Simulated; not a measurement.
No96+, 6 electrons, occupied as [He] 2s2 2p2 (the NIST ground configuration).

Calculated with a radial shooting solver on a logarithmic mesh with Libxc functionals: Dirac Kohn-Sham, PBE, spin-unpolarised, spherical densities, finite nucleus; open shells fill j = l - 1/2 first; Fermi nuclear charge, rms radius 5.9 fm (estimated from 0.836 A^(1/3) + 0.57 fm).

Energy parts (eV):
part                       energy
total                  -503211.04
kinetic                 758361.71
electron-nucleus      -1273748.57
Hartree                  16388.95
exchange-correlation     -4213.13

Orbitals (lengths in bohr, moments of r in powers of bohr; r(90%) holds 90 % of the orbital's charge):
orbital  occ.  eigenvalue (eV)  r(90%)
1s1/2       2        -162688.5  0.0218
2s1/2       2        -40898.21  0.0743
2p1/2       2        -40406.27  0.0633
2p3/2       0        -33476.19  0.0776

The highest occupied level is 2p1/2 at -40406 eV. The electron density at the nucleus is 1.382e+07 e/bohr^3. For comparison, the ionisation energy in NIST's Atomic Spectra Database is 40500 eV (theoretical). In exact Kohn-Sham theory the highest level is minus the ionisation energy, but local and semilocal functionals leave it too shallow, through self-interaction and a potential that decays too fast; potentials with the right tail come closer. The density falls to 0.001 e/bohr^3 at r = 0.21 bohr. Summed over all electrons, <r^2> = 0.009174 bohr^2, which gives a Langevin (diamagnetic) susceptibility term of -0.00727 x 10^-6 cm^3/mol.

Beside tabulated values, note that spin-unpolarised runs miss the spin-polarisation part of the exchange energy of open shells.

Timing: the run behind this took 0.03 s of wall time on one thread (processor not recorded).
